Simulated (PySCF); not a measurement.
# Spin–spin coupling constants

Molfile (atoms numbered from 1):
```
C3H9GaO3
     RDKit          3D

 16 15  0  0  0  0  0  0  0  0999 V2000
   -1.5225   -2.3406    0.3030 C   0  0  0  0  0  0  0  0  0  0  0  0
   -1.4814   -0.9453    0.1693 O   0  0  0  0  0  0  0  0  0  0  0  0
    0.0043   -0.0031   -0.0050 Ga  0  0  0  0  0  3  0  0  0  0  0  0
   -0.0838    1.7565   -0.1545 O   0  0  0  0  0  0  0  0  0  0  0  0
   -1.2815    2.4868   -0.1504 C   0  0  0  0  0  0  0  0  0  0  0  0
    1.5766   -0.8121   -0.0099 O   0  0  0  0  0  0  0  0  0  0  0  0
    2.7998   -0.1414   -0.1585 C   0  0  0  0  0  0  0  0  0  0  0  0
   -0.5243   -2.8024    0.4075 H   0  0  0  0  0  0  0  0  0  0  0  0
   -2.1149   -2.6138    1.1939 H   0  0  0  0  0  0  0  0  0  0  0  0
   -2.0133   -2.7972   -0.5751 H   0  0  0  0  0  0  0  0  0  0  0  0
   -1.4122    3.0124   -1.1131 H   0  0  0  0  0  0  0  0  0  0  0  0
   -2.1773    1.8619    0.0156 H   0  0  0  0  0  0  0  0  0  0  0  0
   -1.2531    3.2524    0.6449 H   0  0  0  0  0  0  0  0  0  0  0  0
    3.4654   -0.3795    0.6898 H   0  0  0  0  0  0  0  0  0  0  0  0
    3.3071   -0.4722   -1.0823 H   0  0  0  0  0  0  0  0  0  0  0  0
    2.6960    0.9574   -0.2069 H   0  0  0  0  0  0  0  0  0  0  0  0
  1  2  1  0
  2  3  1  0
  3  4  1  0
  4  5  1  0
  3  6  1  0
  6  7  1  0
  1  8  1  0
  1  9  1  0
  1 10  1  0
  5 11  1  0
  5 12  1  0
  5 13  1  0
  7 14  1  0
  7 15  1  0
  7 16  1  0
M  END
```

Method: B3LYP/pcJ-1 (pcSseg-1 on Ga) (without the spin–dipole term)//PBE0-D3(BJ)/def2-SVP, PySCF; isolated molecule, single conformer, non-relativistic. Couplings are averaged over pairs made equivalent by symmetry, fast rotation or ring inversion, so a value needn't be that of the named pair in this geometry, while other rotamers aren't included; one pair stands for each set, and the list holds those of at least 0.8 Hz over up to four bonds, among pairs with at least one C or H atom (others weren't computed).

Isotopes: $^{13}$C, $^{1}$H, $^{17}$O. Couplings to quadrupolar nuclei such as 17O and 33S are rarely resolved in practice.

| pair | bonds | J (Hz) |
| --- | --- | --- |
| C1, O2 | 1 | 20.9 |
| C1, H8 | 1 | 146.2 |
| O2, H8 | 2 | ? |
| H8, H9 | 2 | ? |

Q: Estimate the withheld couplings, with signs.

A: 
- $^{2}J$(O2,H8) = -7.0 Hz (mean over equivalent pairs that range from -10.3 to -2.2 Hz in this conformer)
- $^{2}J$(H8,H9) = -11.3 Hz

Relativistic effects of the heavier atoms present are left out.

Cost: the PySCF run behind this (16 atoms in its input) needed 74 s of wall time on one thread (processor not recorded).
